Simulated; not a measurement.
`OC(F)(F)F` and `O=C(F)C(F)(F)F` differ in one atom or group.

PBE0-D4/def2-TZVP geometries, multiplicity 1. Each molecule was computed in one conformer, which needn't be the lowest.

```csv
property,`OC(F)(F)F`
LUMO energy (PBE0/def2-TZVPP) / eV,0.70
size of the dipole moment (B3LYP/def2-TZVPP) / D,1.98
HOMO–LUMO gap (B3LYP/def2-TZVPP) / eV,10.54
LUMO energy (PBE/def2-TZVPP) / eV,-0.20
HOMO–LUMO gap (PBE0/def2-TZVPP) / eV,11.27
size of the dipole moment (PBE/def2-TZVPP) / D,1.91
```

(1) Give the same properties after the change, and the shifts. (Best estimate.)

Answers

(1) Computed: 
| property | `O=C(F)C(F)(F)F` | shift |
| --- | --- | --- |
| LUMO energy (PBE0/def2-TZVPP) / eV | -1.80 | -2.50 |
| size of the dipole moment (B3LYP/def2-TZVPP) / D | 0.73 | -1.25 |
| HOMO–LUMO gap (B3LYP/def2-TZVPP) / eV | 7.74 | -2.80 |
| LUMO energy (PBE/def2-TZVPP) / eV | -2.91 | -2.71 |
| HOMO–LUMO gap (PBE0/def2-TZVPP) / eV | 8.30 | -2.97 |
| size of the dipole moment (PBE/def2-TZVPP) / D | 0.75 | -1.16 |

With PBE0 the HOMO rises by 0.47 eV and the LUMO falls by 2.50 eV, so the gap narrows by about 2.97 eV. PBE moves the HOMO by 0.30 eV and ωB97M-V by 0.56 eV. The zero-point energy changes by -6.6 kJ/mol with +3 modes. Dipoles are sizes alone; their direction can turn.

B3LYP here is the variant with VWN-RPA as its local correlation; programs differ in this.

Positive LUMOs are unbound, so they and the gaps depend on the basis.

Wall-clock times of runs on species here (6 to 7 atoms): PBE0-D4/def2-TZVPP single point (2 runs), 1.6 to 2.2 s each; B97M-V/def2-TZVPP single point (2 runs), 3.9 to 6 s each; PBE0-D4/def2-TZVP relaxation (2 runs), 16 to 21 s each; PBE0-D4/def2-TZVP vibrational analysis (2 runs), 60 to 79 s each. They ran on 2 to 4 threads of Arm Neoverse V2 (where recorded). Some hosts were shared, so the times are rough. The program was a development build.
